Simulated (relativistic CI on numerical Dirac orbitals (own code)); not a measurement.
## Calculated levels, Cf XXIX

These numbers are calculated, not measured: Dirac-Coulomb-Breit CI, KLI orbitals optimised for each configuration, a model potential for QED, unscaled Slater integrals (own radial code, finite nucleus).

CI space (outside the closed core [Kr] 4d10 4f14): 5s2.5p6.5d2, 5s2.5p6.5d.5f, 5s2.5p5.5d3, 5s2.5p6.5d.6s, 5s2.5p6.5d.5g, 5s.5p6.5d3, 5s2.5p5.5d2.5f, 5s2.5p6.5d.6p, 5s2.5p6.5f.6s, 5s2.5p5.5d2.5g, 5s.5p6.5d2.5f, 5s2.5p6.5f2, 5s2.5p5.5f3, 5s2.5p6.6s2, 5s2.5p5.5f.6s2. Double excitations out of closed p, d and f shells are left out; levels of such configurations are missing from the list, as are those of other unlisted configurations, and high levels can miss mixing partners. These lack a partner that the ground configuration has and come out too high: 5s2.5p5.5d2.5g, 5s.5p6.5d2.5f.

The lowest level is 5s2.5p6.5d2 3F_2, with 74 % of that term; Hund's rules for 5s2.5p6.5d2 give 3F with J = 2, in agreement.

| No. | Configuration | Term | J | E (cm⁻¹) | % | Next component (%) | Lifetime (s) | jj configuration (%) |
| --- | --- | --- | --- | --- | --- | --- | --- | --- |
| 1 | 5s2.5p6.5d2 | 3F | 2 | 0 | 74 | 23 1D |  | 5d3/2^2 (99) |
| 2 | 5s2.5p6.5d2 | 3P | 0 | 46569 | 72 | 28 1S | 2.69e-01 | 5d3/2^2 (98) |
| 3 | 5s2.5p6.5d2 | 3F | 3 | 130011 | 99 | 1 5s2.5p5.5d2.5f 3F | 2.41e-05 | 5d3/2 5d5/2 (99) |
| 4 | 5s2.5p6.5d2 | 3P | 2 | 150930 | 49 | 30 1D | 4.85e-05 | 5d3/2 5d5/2 (99) |
| 5 | 5s2.5p6.5d2 | 3P | 1 | 158044 | 99 | 1 5s2.5p5.5d2.5f 3P | 4.81e-05 | 5d3/2 5d5/2 (99) |
| 6 | 5s2.5p6.5d2 | 1G | 4 | 158619 | 68 | 31 3F | 4.81e-03 | 5d3/2 5d5/2 (98) |
| 7 | 5s2.5p6.5d2 | 3F | 4 | 277445 | 68 | 31 1G | 1.77e-05 | 5d5/2^2 (98) |
| 8 | 5s2.5p6.5d2 | 1D | 2 | 293249 | 47 | 47 3P | 1.65e-05 | 5d5/2^2 (99) |
| 9 | 5s2.5p6.5d2 | 1S | 0 | 347686 | 72 | 28 3P | 9.64e-06 | 5d5/2^2 (98) |
| 10 | 5s2.5p5.5d3 | 3D° | 2 | 961622 | 27 | 21 5F° | 2.41e-10 | 5p3/2^3 5d3/2^3 (95) |
| 11 | 5s2.5p5.5d3 | 5D° | 1 | 971691 | 31 | 20 5F° | 1.89e-10 | 5p3/2^3 5d3/2^3 (90) |
| 12 | 5s2.5p5.5d3 | 5D° | 0 | 980782 | 55 | 40 3P° | 2.17e-09 | 5p3/2^3 5d3/2^3 (94) |
| 13 | 5s2.5p5.5d3 | 3F° | 3 | 990085 | 24 | 17 3G° | 5.10e-10 | 5p3/2^3 5d3/2^3 (95) |
| 14 | 5s2.5p5.5d3 | 5F° | 3 | 1068646 | 36 | 28 5D° | 3.56e-10 | 5p3/2^3 5d3/2^2 5d5/2 (95) |
| 15 | 5s2.5p5.5d3 | 5S° | 2 | 1081005 | 32 | 21 3P° | 2.06e-10 | 5p3/2^3 5d3/2^2 5d5/2 (94) |
| 16 | 5s2.5p5.5d3 | 5G° | 4 | 1083289 | 31 | 27 5F° | 4.68e-10 | 5p3/2^3 5d3/2^2 5d5/2 (95) |
| 17 | 5s2.5p5.5d3 | 3F° | 2 | 1094812 | 40 | 36 5D° | 1.70e-10 | 5p3/2^3 5d3/2^2 5d5/2 (94) |
| 18 | 5s2.5p5.5d3 | 5D° | 1 | 1099327 | 40 | 36 3D° | 1.18e-10 | 5p3/2^3 5d3/2^2 5d5/2 (96) |
| 19 | 5s2.5p5.5d3 | 3G° | 5 | 1103623 | 30 | 29 3H° | 2.16e-10 | 5p3/2^3 5d3/2^2 5d5/2 (94) |
| 20 | 5s2.5p5.5d3 | 3G° | 3 | 1106352 | 44 | 28 3F° | 2.04e-10 | 5p3/2^3 5d3/2^2 5d5/2 (95) |
| 21 | 5s2.5p5.5d3 | 3P° | 0 | 1106893 | 42 | 33 5D° | 2.58e-10 | 5p3/2^3 5d3/2^2 5d5/2 (91) |
| 22 | 5s2.5p5.5d3 | 3F° | 4 | 1107378 | 32 | 17 1G° | 3.13e-10 | 5p3/2^3 5d3/2^2 5d5/2 (96) |
| 23 | 5s2.5p5.5d3 | 3H° | 6 | 1110015 | 44 | 23 3I° | 1.26e-02 | 5p3/2^3 5d3/2^2 5d5/2 (98) |
| 24 | 5s2.5p5.5d3 | 3G° | 4 | 1126157 | 31 | 20 3F° | 7.36e-10 | 5p3/2^3 5d3/2^2 5d5/2 (96) |
| 25 | 5s2.5p5.5d3 | 3D° | 2 | 1129548 | 32 | 24 1D° | 3.64e-10 | 5p3/2^3 5d3/2^2 5d5/2 (95) |
| 26 | 5s2.5p5.5d3 | 3S° | 1 | 1129795 | 34 | 27 3P° | 1.04e-10 | 5p3/2^3 5d3/2^2 5d5/2 (96) |
| 27 | 5s2.5p5.5d3 | 3G° | 3 | 1131243 | 25 | 20 5D° | 3.02e-10 | 5p3/2^3 5d3/2^2 5d5/2 (94) |
| 28 | 5s2.5p5.5d3 | 3G° | 5 | 1150250 | 32 | 28 1H° | 7.99e-10 | 5p3/2^3 5d3/2^2 5d5/2 (96) |
| 29 | 5s2.5p5.5d3 | 5D° | 4 | 1162393 | 29 | 28 3F° | 1.09e-08 | 5p3/2^3 5d3/2^2 5d5/2 (90) |
| 30 | 5s2.5p5.5d3 | 3P° | 2 | 1172580 | 35 | 20 3D° | 1.32e-10 | 5p3/2^3 5d3/2^2 5d5/2 (94) |
| 31 | 5s2.5p5.5d3 | 3G° | 3 | 1175026 | 54 | 15 1F° | 4.96e-12 | 5p3/2^3 5d3/2^2 5d5/2 (71) |
| 32 | 5s2.5p5.5d3 | 3D° | 3 | 1197803 | 39 | 18 5P° | 5.22e-11 | 5p3/2^3 5d3/2^2 5d5/2 (88) |
| 33 | 5s2.5p5.5d3 | 3F° | 2 | 1203579 | 40 | 17 1D° | 2.70e-12 | 5p3/2^3 5d3/2^2 5d5/2 (73) |
| 34 | 5s2.5p5.5d3 | 3G° | 4 | 1206739 | 25 | 25 5F° | 7.85e-10 | 5p3/2^3 5d3/2 5d5/2^2 (93) |
| 35 | 5s2.5p5.5d3 | 3D° | 2 | 1217334 | 32 | 23 3F° | 3.13e-10 | 5p3/2^3 5d3/2 5d5/2^2 (96) |
| 36 | 5s2.5p5.5d3 | 5G° | 5 | 1219974 | 35 | 25 5F° | 1.92e-10 | 5p3/2^3 5d3/2 5d5/2^2 (92) |
| 37 | 5s2.5p5.5d3 | 3D° | 1 | 1225654 | 29 | 25 3P° | 1.84e-12 | 5p3/2^3 5d3/2^2 5d5/2 (82) |
| 38 | 5s2.5p5.5d3 | 5G° | 6 | 1230957 | 52 | 26 3I° | 2.84e-05 | 5p3/2^3 5d3/2 5d5/2^2 (95) |
| 39 | 5s2.5p5.5d3 | 3G° | 3 | 1240477 | 21 | 20 5D° | 4.59e-11 | 5p3/2^3 5d3/2 5d5/2^2 (93) |
| 40 | 5s2.5p5.5d3 | 3D° | 2 | 1241049 | 33 | 14 3P° | 4.20e-11 | 5p3/2^3 5d3/2 5d5/2^2 (91) |
| 41 | 5s2.5p5.5d3 | 3P° | 1 | 1241078 | 38 | 26 3D° | 3.44e-12 | 5p3/2^3 5d3/2 5d5/2^2 (48) |
| 42 | 5s2.5p5.5d3 | 3G° | 4 | 1246449 | 32 | 27 3F° | 1.30e-10 | 5p3/2^3 5d3/2 5d5/2^2 (94) |
| 43 | 5s2.5p5.5d3 | 3P° | 1 | 1247354 | 37 | 23 3D° | 5.91e-12 | 5p3/2^3 5d3/2 5d5/2^2 (54) |
| 44 | 5s2.5p5.5d3 | 3G° | 5 | 1248399 | 35 | 33 3H° | 2.27e-10 | 5p3/2^3 5d3/2 5d5/2^2 (96) |
| 45 | 5s2.5p5.5d3 | 3I° | 7 | 1248598 | 100 |  | 7.02e-05 | 5p3/2^3 5d3/2 5d5/2^2 (100) |
| 46 | 5s2.5p5.5d3 | 3D° | 3 | 1252918 | 51 | 16 3F° | 1.09e-10 | 5p3/2^3 5d3/2 5d5/2^2 (89) |
| 47 | 5s2.5p5.5d3 | 3F° | 4 | 1256534 | 43 | 28 3G° | 2.36e-11 | 5p3/2^3 5d3/2 5d5/2^2 (84) |
| 48 | 5s2.5p5.5d3 | 3G° | 5 | 1267176 | 60 | 16 1H° | 4.14e-11 | 5p3/2^3 5d3/2 5d5/2^2 (91) |
| 49 | 5s2.5p5.5d3 | 3F° | 3 | 1268631 | 39 | 30 3D° | 1.21e-10 | 5p3/2^3 5d3/2 5d5/2^2 (94) |
| 50 | 5s2.5p5.5d3 | 1G° | 4 | 1274417 | 39 | 22 3F° | 6.20e-10 | 5p3/2^3 5d3/2 5d5/2^2 (94) |
| 51 | 5s2.5p5.5d3 | 3H° | 6 | 1278876 | 68 | 26 1I° | 4.24e-05 | 5p3/2^3 5d3/2 5d5/2^2 (99) |
| 52 | 5s2.5p5.5d3 | 3D° | 1 | 1280466 | 59 | 14 1P° | 2.64e-11 | 5p3/2^3 5d3/2 5d5/2^2 (94) |
| 53 | 5s2.5p5.5d3 | 3P° | 0 | 1281604 | 79 | 16 5D° | 2.52e-10 | 5p3/2^3 5d3/2 5d5/2^2 (94) |
| 54 | 5s2.5p5.5d3 | 1D° | 2 | 1290444 | 42 | 36 3F° | 1.85e-10 | 5p3/2^3 5d3/2 5d5/2^2 (96) |
| 55 | 5s2.5p5.5d3 | 3G° | 4 | 1307557 | 32 | 27 3F° | 1.60e-11 | 5p3/2^3 5d3/2 5d5/2^2 (67) |
| 56 | 5s2.5p5.5d3 | 3G° | 3 | 1307571 | 24 | 19 3F° | 1.52e-11 | 5p3/2^3 5d3/2 5d5/2^2 (83) |
| 57 | 5s2.5p6.5d.5f | 3H° | 4 | 1320941 | 36 | 25 5s2.5p5.5d3 3F° | 3.22e-11 | 5d3/2 5f5/2 (51) |
| 58 | 5s2.5p5.5d3 | 3P° | 2 | 1322873 | 23 | 22 1D° | 1.09e-11 | 5p3/2^3 5d3/2 5d5/2^2 (77) |
| 59 | 5s2.5p5.5d3 | 3G° | 5 | 1327864 | 39 | 35 1H° | 2.01e-11 | 5p3/2^3 5d3/2 5d5/2^2 (88) |
| 60 | 5s2.5p5.5d3 | 3P° | 1 | 1329438 | 43 | 28 3D° | 7.06e-11 | 5p3/2^3 5d3/2 5d5/2^2 (92) |
| 61 | 5s2.5p5.5d3 | 3F° | 3 | 1340924 | 36 | 26 1F° | 8.53e-12 | 5p3/2^3 5d3/2 5d5/2^2 (82) |
| 62 | 5s2.5p5.5d3 | 3D° | 2 | 1345567 | 39 | 16 3F° | 4.56e-12 | 5p3/2^3 5d3/2 5d5/2^2 (77) |
| 63 | 5s2.5p5.5d3 | 3F° | 3 | 1351504 | 27 | 22 1F° | 3.73e-12 | 5p3/2^3 5d3/2 5d5/2^2 (67) |
| 64 | 5s2.5p5.5d3 | 3D° | 2 | 1353446 | 40 | 17 1D° | 7.62e-12 | 5p3/2^3 5d3/2 5d5/2^2 (87) |
| 65 | 5s2.5p5.5d3 | 3P° | 1 | 1357887 | 38 | 27 3D° | 3.35e-12 | 5p3/2^3 5d3/2 5d5/2^2 (68) |
| 66 | 5s2.5p5.5d3 | 3P° | 0 | 1366880 | 64 | 19 5s2.5p6.5d.5f 3P° | 3.24e-12 | 5p3/2^3 5d3/2 5d5/2^2 (76) |
| 67 | 5s2.5p5.5d3 | 3H° | 6 | 1366936 | 51 | 32 5G° | 1.29e-05 | 5p3/2^3 5d5/2^3 (96) |
| 68 | 5s2.5p5.5d3 | 3D° | 2 | 1370566 | 32 | 13 5s2.5p6.5d.5f 1D° | 9.76e-13 | 5p3/2^3 5d3/2 5d5/2^2 (55) |
| 69 | 5s2.5p6.5d.5f | 3H° | 4 | 1371400 | 45 | 12 5s2.5p5.5d3 3F° | 4.17e-12 | 5p3/2^3 5d3/2 5d5/2^2 (32) |
| 70 | 5s2.5p5.5d3 | 3G° | 5 | 1384102 | 43 | 18 5F° | 3.16e-11 | 5p3/2^3 5d5/2^3 (87) |

Energies count from the lowest computed level; ° marks odd parity; lifetimes are radiative, by E1, M1, E2, M2, E3 decay to levels of this space only. Filled j subshells are mostly left out of the jj labels.

The mean weight of the leading LS term, summed over parents, in these 70 levels is 44 %, and that of the leading jj configuration (from the same eigenvectors) 88 %, so jj coupling describes them better and the LS labels are nominal.

At this charge energies of transitions that change n are usually good to better than 1 %, and those within a shell (Δn = 0) to a few per cent. Terms inside the open d or f shell come out 10 to 20 % too wide with unscaled integrals.

LS names give the leading component of a level, which can be under half, so a name can repeat, a term be missing and a line seem to break the LS rules.

The calculation behind this needed 1.3 s of wall time on one thread of Intel Xeon 6975P-C (Granite Rapids). The host was shared with other jobs, which can slow a run.
